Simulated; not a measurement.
Reactions of CH5BGaN, SMILES `[GaH2][N]1BC1`.

Program: an electronic-structure code. Geometries: PBE0-D4/def2-TZVP. ΔE: electronic, gas phase. CBS: MP2 limit from def2 TZ/QZ plus the TZ coupled-cluster correction, frozen cores. This one scheme is used for every species. Functionals use def2-TZVPP. For Br, Ga outer-core shells are correlated without core-valence functions, which leaves a few kJ/mol of doubt a bond. Scalar relativity is left out up to krypton. One conformer a species, not always the lowest.

```csv
reaction,HF/CBS(def2) (kcal/mol),B97M-V (kcal/mol),CCSD(T)/CBS(def2) (kcal/mol)
`[GaH2][N]1BC1` + `[CH3][Al]([CH3])[Cl]` → `[CH3][Al]([Cl])[GaH2]` + `CN1BC1`,25.7,25.9,25.5
`[GaH2][N]1BC1` + H₂S → `[SH][GaH2]` + `B1CN1`,-7.3,-8.7,-8.0
`[GaH2][N]1BC1` + HBr → `[GaH2][Br]` + `B1CN1`,-19.8,-16.8,-16.6
`[GaH2][N]1BC1` + ethanol → `CC[O][GaH2]` + `B1CN1`,3.4,0.8,1.6
`[GaH2][N]1BC1` + `OB[SiH3]` → `O[BH][GaH2]` + `[SiH3]N1BC1`,-1.1,0.8,0.1
`[GaH2][N]1BC1` + NH₃ → `[NH2][GaH2]` + `B1CN1`,5.0,4.5,3.6
```

Largest T1 diagnostic: 0.014, for `CC[O][GaH2]`.

Wall-clock times of runs on species here: PBE0-D4/def2-TZVP vibrational analysis (16 runs), 2.9 s to 3.2 min each. They ran on 2 to 4 threads of various AMD EPYC, Arm Neoverse and Intel Xeon processors (where recorded), plus one NVIDIA H100 GPU for one of the runs. Some shared hosts and GPUs; development build.
